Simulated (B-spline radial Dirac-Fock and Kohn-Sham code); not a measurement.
**Magnetic form factor of the 3d shell of Fm⁷⁹⁺**

System: fermium as Fm⁷⁹⁺, [Ar] 3d3.

Input file task.json (cfg lists n, l and occupation; rrms is the nuclear radius in fm):

```json
{"items": [{
  "Z": 100,
  "q": 79,
  "cfg": [[1, 0, 2], [2, 0, 2], [2, 1, 6], [3, 0, 2], [3, 1, 6], [3, 2, 3]],
  "A": 257,
  "rrms": 5.8852,
  "do": ["scatter"],
  "s": [0.0, 0.05, 0.1, 0.15, 0.2, 0.25, 0.3, 0.35, 0.4, 0.45, 0.5, 0.6, 0.7, 0.8, 0.9, 1.0, 1.1, 1.2, 1.4, 1.6, 1.8, 2.0, 2.5, 3.0, 3.5, 4.0, 5.0, 6.0],
  "pz": [0, 0.1, 0.14, 0.21, 0.3, 0.43, 0.62, 0.89, 1.3, 1.8, 2.7, 3.8, 5.5, 7.9, 11.0, 16.0, 24.0, 34.0, 49.0, 70.0, 100.0],
  "hv_scatter": [1000, 5000, 8047.8, 10000, 17479.3, 100000, 200000, 1000000]
}]}
```

Launch: `python xray_run.py task.json out`

The computed values come from an atomic code on a B-spline grid: relativistic Hartree-Fock (Dirac-Fock) wave functions, averaged over the configuration. ⟨j_K⟩ is the integral of the 3d radial density with the spherical Bessel function j_K(4πsr), s = sin θ/λ.

| s (Å⁻¹) | ⟨j0⟩ | ⟨j2⟩ | ⟨j4⟩ |
| --- | --- | --- | --- |
| 0 | 1.0000 | 0.0000 | 0.0000 |
| 0.05 | 0.9997 | 0.0001 | 0.0000 |
| 0.1 | 0.9989 | 0.0005 | 0.0000 |
| 0.15 | 0.9974 | 0.0010 | 0.0000 |
| 0.2 | 0.9954 | 0.0018 | 0.0000 |
| 0.25 | 0.9929 | 0.0028 | 0.0000 |
| 0.3 | 0.9898 | 0.0041 | 0.0000 |
| 0.35 | 0.9861 | 0.0055 | 0.0000 |
| 0.4 | 0.9819 | 0.0072 | 0.0000 |
| 0.45 | 0.9771 | 0.0091 | 0.0000 |
| 0.5 | 0.9718 | 0.0112 | 0.0001 |
| 0.6 | 0.9597 | 0.0160 | 0.0001 |
| 0.7 | 0.9455 | 0.0215 | 0.0002 |
| 0.8 | 0.9294 | 0.0278 | 0.0003 |
| 0.9 | 0.9115 | 0.0347 | 0.0005 |
| 1 | 0.8919 | 0.0422 | 0.0008 |
| 1.1 | 0.8707 | 0.0502 | 0.0011 |
| 1.2 | 0.8481 | 0.0586 | 0.0015 |
| 1.4 | 0.7991 | 0.0766 | 0.0027 |
| 1.6 | 0.7460 | 0.0953 | 0.0045 |

Radial moments of the shell: ⟨r²⟩ = 0.01552, ⟨r⁴⟩ = 0.0004019, ⟨r⁶⟩ = 1.563e-05 in powers of bohr.
